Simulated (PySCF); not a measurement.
Simulated Cl 2p region for B(NH2Me)Cl3 (`CN->B(Cl)(Cl)Cl`), binding energy against the vacuum level.

Every computed line was given a Gaussian of 0.7 eV full width at half maximum and an area set by the number of equivalent atoms (split 2:1 within a doublet); the highest printed point is 100. Method: delta-SCF UKS SCAN, pcX-2 on the ionised atom, pcseg-1 elsewhere, spin-free X2C in PySCF.

(binding energy (eV), intensity): (204.5, 0), (204.6, 1), (204.7, 2), (204.8, 4), (204.9, 10), (205.0, 19), (205.1, 33), (205.2, 52), (205.3, 72), (205.4, 90), (205.5, 100), (205.6, 99), (205.7, 88), (205.8, 70), (205.9, 49), (206.0, 31), (206.1, 18), (206.2, 9), (206.3, 5), (206.4, 3), (206.5, 4), (206.6, 7), (206.7, 13), (206.8, 21), (206.9, 31), (207.0, 41), (207.1, 48), (207.2, 51), (207.3, 48), (207.4, 40), (207.5, 30), (207.6, 20), (207.7, 12), (207.8, 6), (207.9, 3), (208.0, 1), (208.1, 1), (208.2, 0)

Question: How many maxima does the curve show, and how many computed lines lie under it?

Answer: The curve has 2 maxima (at 205.5 and 207.2 eV). Under it lie 2 lines from 1 inequivalent chlorine site, drawn as a 2p3/2, 2p1/2 pair.

Question: Decompose the envelope and assign each component. Bonds: B1–N2, B1–Cl9, B1–Cl10, B1–Cl11, N2–C3. Hydrogens: H4, H5 on N2; H6, H7, H8 on C3.

Answer: 
```
position (eV)  relative area      line          atoms           environment
       205.54           2.00  Cl 2p3/2  Cl9/Cl10/Cl11  chlorine bonded to B
       207.20           1.00  Cl 2p1/2  Cl9/Cl10/Cl11  chlorine bonded to B
```

Question: What are the centre and the root-mean-square width of the whole band?

Answer: The area-weighted mean of the lines is 206.09 eV. Their own spread about it is 0.78 eV (rms) and each Gaussian has σ = 0.7/2.355 = 0.30 eV; the variances add, which gives 0.83 eV.

Shake-up satellites, vibrational structure and lifetime widths aren't simulated. Topologically equivalent atoms share the value of their first member; where this conformer doesn't relate them by symmetry, their own values could differ. 2p3/2 and 2p1/2 are the ΔSCF energy of one spin-free 2p hole plus the eigenvalues of a spin–orbit and ligand-field matrix of the shell. 2p1/2 minus 2p3/2 (ligand field included): Cl 1.65 eV. Geometry: PBE0-D3(BJ)/def2-SVP; no solvent, vibrations or thermal averaging.

Cost: the PySCF run behind this (11 atoms in its input) took 60 s (wall time) on one thread of AMD EPYC, with a peak memory of 0.57 GiB. The host was shared with other jobs.
